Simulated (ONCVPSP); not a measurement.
**Pseudopotential generation for chlorine: ONCV, PBE, scalar-relativistic.**

Cl (Z = 17), optimised norm-conserving Vanderbilt (ONCV), made with ONCVPSP 4.0.1 (PBE, scalar-relativistic). Core [Ne], reference 3s2 3p5. Waves: 3s: rc 0.95 bohr, ncon 5, nbas 10, qcut 8.6 1/bohr, 2 projectors, debl 2.8 Ha; 3p: rc 1.30 bohr, ncon 4, nbas 7, qcut 6.2 1/bohr, 3 projectors, debl 2.4 Ha; d scattering state at 0.22 Ha: rc 1.10 bohr, ncon 4, nbas 8, qcut 8.3 1/bohr, 1 projector. Local part: polynomial inside 0.70 bohr (lpopt 5, dvloc0 1 Ha). Core correction: Teter function fitted to the true core (icmod 2), fcfact 0.65.

Q: Does the generator finish with these settings?

A: No. ONCVPSP 4.0.1 stopped with "optimize: ERROR ps0norm > uunorm, code will stop": the continuity conditions at rc already need more norm inside rc than the all-electron wave has, so norm conservation cannot be met. It happened in the s channel.

Run time: the ONCVPSP run behind this lasted 0.34 s of wall time on one thread (processor not recorded).
